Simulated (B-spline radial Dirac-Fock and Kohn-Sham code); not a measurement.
Core and valence levels of U⁶⁴⁺

System: the U⁶⁴⁺ ion, configuration [Ar] 3d10; nuclear rms radius 5.8571 fm (A = 238).

The run's input, task.json:

```json
{"items": [{
  "Z": 92,
  "q": 64,
  "cfg": [[1, 0, 2], [2, 0, 2], [2, 1, 6], [3, 0, 2], [3, 1, 6], [3, 2, 10]],
  "A": 238,
  "rrms": 5.8571,
  "do": ["binding"]
}]}
```

Command: `python xray_run.py task.json out`

Method: multi-electron Dirac-Fock with separately optimised hole states, Breit and Lamb-shift corrections added in first order. Computed with a radial atomic solver. No correlation. Energies are counted from the vacuum level.

All terms are in eV, carry their sign (relaxation lowers the binding energy) and add up to the binding energy; ⟨r⟩ is the mean radius of the orbital in the initial state.

| subshell | −ε (Koopmans) | relaxation | Gaunt | retardation | self-energy | vacuum polarisation | binding energy | ⟨r⟩ (bohr) |
| --- | --- | --- | --- | --- | --- | --- | --- | --- |
| K | 120573.4 | -57.82 | -526.15 | 49.88 | -341.83 | 85.26 | 119782.8 | 0.014 |
| L1 | 25958.5 | -20.39 | -65.56 | 5.09 | -56.38 | 13.53 | 25834.8 | 0.056 |
| L2 | 25173.3 | -25.26 | -110.01 | 10.48 | -5.24 | 1.63 | 25044.9 | 0.046 |
| L3 | 21317.6 | -20.18 | -70.24 | 16.62 | -5.48 | -0.35 | 21238.0 | 0.056 |
| M1 | 9403.2 | -3.13 | -15.14 | 1.32 | -13.98 | 3.33 | 9375.6 | 0.144 |
| M2 | 9058.8 | -3.92 | -24.43 | 2.09 | -1.83 | 0.47 | 9031.2 | 0.135 |
| M3 | 8117.0 | -2.85 | -15.52 | 3.80 | -1.71 | -0.09 | 8100.6 | 0.152 |
| M4 | 7596.5 | -4.32 | -11.92 | 1.30 | 0.60 | -0.10 | 7582.0 | 0.131 |
| M5 | 7403.5 | -3.80 | -8.81 | 1.41 | 0.12 | -0.09 | 7392.3 | 0.136 |

For the deepest level, K (1s), the Breit terms make up -0.398 % of the binding energy, QED -0.214 % and orbital relaxation -0.048 %.

Spin-orbit splittings: 2p 3806.9 eV, 3p 930.6 eV, 3d 189.7 eV.

Going to the tabulated ground configuration of the next ion removes an electron from M5 (3d5/2), computed at 7392.3 eV. NIST lists 7393 ± 24 eV as the ionisation energy of this species (theoretical), +0.72 eV from the computed value, within the stated uncertainty.
